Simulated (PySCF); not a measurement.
**SMILES C#CCI, C3H3I: shieldings with and without spin–orbit coupling**

Molfile (atoms numbered from 1):
```
C3H3I
     RDKit          3D

  7  6  0  0  0  0  0  0  0  0999 V2000
    1.6183    0.6228    0.3832 C   0  0  0  0  0  0  0  0  0  0  0  0
    0.5468    0.1105    0.1450 C   0  0  0  0  0  0  0  0  0  0  0  0
   -0.7219   -0.5097   -0.1283 C   0  0  0  0  0  0  0  0  0  0  0  0
   -2.1832    0.8774   -0.9524 I   0  0  0  0  0  0  0  0  0  0  0  0
    2.5673    1.0803    0.5936 H   0  0  0  0  0  0  0  0  0  0  0  0
   -1.1906   -0.9073    0.7815 H   0  0  0  0  0  0  0  0  0  0  0  0
   -0.6387   -1.3095   -0.8757 H   0  0  0  0  0  0  0  0  0  0  0  0
  1  2  3  0
  2  3  1  0
  3  4  1  0
  1  5  1  0
  3  6  1  0
  3  7  1  0
M  END
```

Method: GIAO shieldings at PBE0/pcJ-1 (dyall-v2z on I), gas phase, Gaussian nuclear model, structure from PBE0-D3(BJ)/def2-SVP; PySCF integrals, density fitting.

Equivalent atoms are averaged.

Isotropic shieldings, without relativity:
```json
{"atoms": "I4", "σ (ppm)": "3530"}
{"atoms": "C1", "σ (ppm)": "101.9"}
{"atoms": "C2", "σ (ppm)": "100.4"}
{"atoms": "C3", "σ (ppm)": "174.0"}
{"atoms": "H5", "σ (ppm)": "28.85"}
{"atoms": "H6/H7", "σ (ppm)": "28.02"}
```

Task: Give the shieldings of the two-component calculation and the changes.

Result: 
```json
{"atoms": "I4", "place against the nearest atom past Zn": "itself", "scalar change": "-115", "spin change": "+1408", "σ, full (ppm)": "4823"}
{"atoms": "C1", "place against the nearest atom past Zn": "3 bonds away", "scalar change": "-0.6", "spin change": "+2.8", "σ, full (ppm)": "104.1"}
{"atoms": "C2", "place against the nearest atom past Zn": "2 bonds away", "scalar change": "-0.4", "spin change": "+1.5", "σ, full (ppm)": "101.5"}
{"atoms": "C3", "place against the nearest atom past Zn": "bonded", "scalar change": "-3.2", "spin change": "+38.6", "σ, full (ppm)": "209.3"}
{"atoms": "H5", "place against the nearest atom past Zn": "4 bonds away", "scalar change": "-0.05", "spin change": "+0.05", "σ, full (ppm)": "28.84"}
{"atoms": "H6/H7", "place against the nearest atom past Zn": "2 bonds away", "scalar change": "-0.03", "spin change": "-0.21", "σ, full (ppm)": "27.77"}
```

Scalar change: spin-free X2C less non-relativistic. Spin change: spin–orbit X2C less spin-free X2C; at a heavy nucleus it also holds the spin-dependent field terms, which shield all compounds of the element alike (a few ppm at F already). Among H and C the largest spin change is at C3 (bonded): shielded by 38.6 ppm, so its chemical shift falls against a spin-free estimate.

Task: How much does spin–orbit coupling lower the total energy, and what happens to the HOMO–LUMO gap?

Result: With screened-nuclear spin–orbit coupling the energy falls by 33.6 eV, nearly all of it in the cores of the heavy atoms; the gap goes from 5.82 to 5.54 eV.

Cost: 3 timed runs behind this (PBE0/pcJ-1 I:dyall-v2z NMR shielding; inputs of 7 atoms) needed 31 s to 2.1 min of wall time each, on one thread of Arm Neoverse V1. The hosts were shared with other jobs, which can slow a run.
